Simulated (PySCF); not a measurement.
Someone meant to run PySCF with CCSD/STO-3G on C2F3N (SMILES N#CC(F)(F)F), singlet, at a GFN2-xTB geometry.

Here is a job for PySCF.
```python
from pyscf import gto, scf, cc

mol = gto.Mole()
mol.atom = '''
C    -0.00032390    0.00326018   -0.30776782
C     0.00123066   -0.01238705    1.16936308
F    -0.00806551    1.25382298   -0.77656620
F     1.08144338   -0.60808570   -0.79743600
F    -1.07587137   -0.62063930   -0.79529858
N     0.00176978   -0.01781349    1.68162983
'''
mol.basis = 'sto-3g'
mol.charge = 0
mol.spin = 0
mol.verbose = 4
mol.build()

mf = scf.RHF(mol)
mf.kernel()

mycc = cc.CCSD(mf)
mycc.kernel()
print('E(CCSD) = %.10f' % mycc.e_tot)
mf.analyze()
```

The log (banner, timings and long lists left out):

```
PySCF version 2.14.0

[INPUT] verbose = 4
[INPUT] num. atoms = 6
[INPUT] num. electrons = 46
[INPUT] charge = 0
[INPUT] spin (= nelec alpha-beta = 2S) = 0
[INPUT] symmetry False subgroup None
[INPUT] Mole.unit = angstrom
[INPUT] Symbol           X                Y                Z      unit          X                Y                Z       unit  Magmom
[...]
nuclear repulsion = 264.306503748542
number of shells = 18
number of NR pGTOs = 90
number of NR cGTOs = 30
basis = sto-3g
ecp = {}

******** <class 'pyscf.scf.hf.RHF'> ********
method = RHF
initial guess = minao
damping factor = 0
level_shift factor = 0
DIIS = <class 'pyscf.scf.diis.CDIIS'>
diis_start_cycle = 1
diis_space = 8
diis_damp = 0
SCF conv_tol = 1e-09
SCF conv_tol_grad = None
SCF max_cycles = 50
direct_scf = True
direct_scf_tol = 1e-13
Set gradient conv threshold to 3.16228e-05
Initial guess from minao.
init E= -423.08397220257
[...]
cycle= 1 E= -416.491750802299  delta_E= 6.59  |g|= 0.839  |ddm|= 5.49
[...]
cycle= 2 E= -416.709351155168  delta_E= -0.218  |g|= 0.252  |ddm|= 1.47
[...]
cycle= 3 E= -416.728124394186  delta_E= -0.0188  |g|= 0.0523  |ddm|= 0.458
[...]
cycle= 4 E= -416.730058860526  delta_E= -0.00193  |g|= 0.00656  |ddm|= 0.205
[...]
cycle= 5 E= -416.730087565816  delta_E= -2.87e-05  |g|= 0.000913  |ddm|= 0.0231
[...]
cycle= 6 E= -416.730088066303  delta_E= -5e-07  |g|= 7.36e-05  |ddm|= 0.00281
[...]
cycle= 7 E= -416.730088069405  delta_E= -3.1e-09  |g|= 1.25e-05  |ddm|= 0.000269
[...]
cycle= 8 E= -416.730088069513  delta_E= -1.09e-10  |g|= 2.33e-06  |ddm|= 5.08e-05
[...]
Extra cycle  E= -416.730088069516  delta_E= -2.5e-12  |g|= 8.49e-07  |ddm|= 8.09e-06
converged SCF energy = -416.730088069516

******** <class 'pyscf.cc.ccsd.CCSD'> ********
CC2 = 0
CCSD nocc = 23, nmo = 30
max_cycle = 50
direct = 0
conv_tol = 1e-07
conv_tol_normt = 1e-05
diis_space = 6
diis_start_cycle = 0
diis_start_energy_diff = 1e+09
Init t2, MP2 energy = -416.8651633009  E_corr(MP2) -0.135075231384139
Init E_corr(CCSD) = -0.135075231384464
cycle = 1  E_corr(CCSD) = -0.155228641300977  dE = -0.0201534099  norm(t1,t2) = 0.0492181
cycle = 2  E_corr(CCSD) = -0.163290916767086  dE = -0.00806227547  norm(t1,t2) = 0.0152889
cycle = 3  E_corr(CCSD) = -0.165661372230432  dE = -0.00237045546  norm(t1,t2) = 0.00658834
cycle = 4  E_corr(CCSD) = -0.166559130221621  dE = -0.000897757991  norm(t1,t2) = 0.00203567
cycle = 5  E_corr(CCSD) = -0.166488726956109  dE = 7.04032655e-05  norm(t1,t2) = 0.000617405
cycle = 6  E_corr(CCSD) = -0.166492296785592  dE = -3.56982948e-06  norm(t1,t2) = 0.000146319
cycle = 7  E_corr(CCSD) = -0.166494651847002  dE = -2.35506141e-06  norm(t1,t2) = 4.71381e-05
cycle = 8  E_corr(CCSD) = -0.166493721752841  dE = 9.30094161e-07  norm(t1,t2) = 1.10262e-05
cycle = 9  E_corr(CCSD) = -0.166493504377736  dE = 2.17375105e-07  norm(t1,t2) = 3.97223e-06
cycle = 10  E_corr(CCSD) = -0.16649347043382  dE = 3.39439162e-08  norm(t1,t2) = 1.33935e-06
CCSD converged
E(CCSD) = -416.8965815399498  E_corr = -0.1664934704338198
E(CCSD) = -416.8965815399
**** SCF Summaries ****
Total Energy =                        -416.730088069516000
Nuclear Repulsion Energy =             264.306503748542013
One-electron Energy =                -1095.701790838759507
Two-electron Energy =                  414.665199020701436
Two-electron Coulomb Energy =          463.176482165931134
DFT Exchange-Correlation Energy =      -48.511283145229697
HOMO-LUMO gap [eV] =                    23.722167280980894
**** MO energy ****
[...]
 ** Mulliken pop on meta-lowdin orthogonal AOs  **
 ** Mulliken pop  **
[...]
 ** Mulliken atomic charges  **
charge of    0C =      0.43713
charge of    1C =     -0.07466
charge of    2F =     -0.08790
charge of    3F =     -0.08790
charge of    4F =     -0.08790
charge of    5N =     -0.09878
Dipole moment(X, Y, Z, Debye): -0.00214,  0.02149, -2.02889
```

### Question
Why isn't this the intended calculation, and what should change?

### Answer
Atom 6 was placed far too close to atom 2. The run ends without an error, but with the wrong result: -416.89658 Eh against -422.89615 Eh for the correct input (6.00 Eh). Signs: nuclear repulsion 264.31 Eh in place of 231.59 Eh. Mend: move it back to a bonding distance.
```diff
 mol.atom = '''
-C    -0.00032390    0.00326018   -0.30776782
-C     0.00123066   -0.01238705    1.16936308
-F    -0.00806551    1.25382298   -0.77656620
-F     1.08144338   -0.60808570   -0.79743600
-F    -1.07587137   -0.62063930   -0.79529858
-N     0.00176978   -0.01781349    1.68162983
+    C    -0.000324    0.003260   -0.307768
+    C     0.001231   -0.012387    1.169363
+    F    -0.008066    1.253823   -0.776566
+    F     1.081443   -0.608086   -0.797436
+    F    -1.075871   -0.620639   -0.795299
+    N     0.002429   -0.024446    2.307734
 '''
```
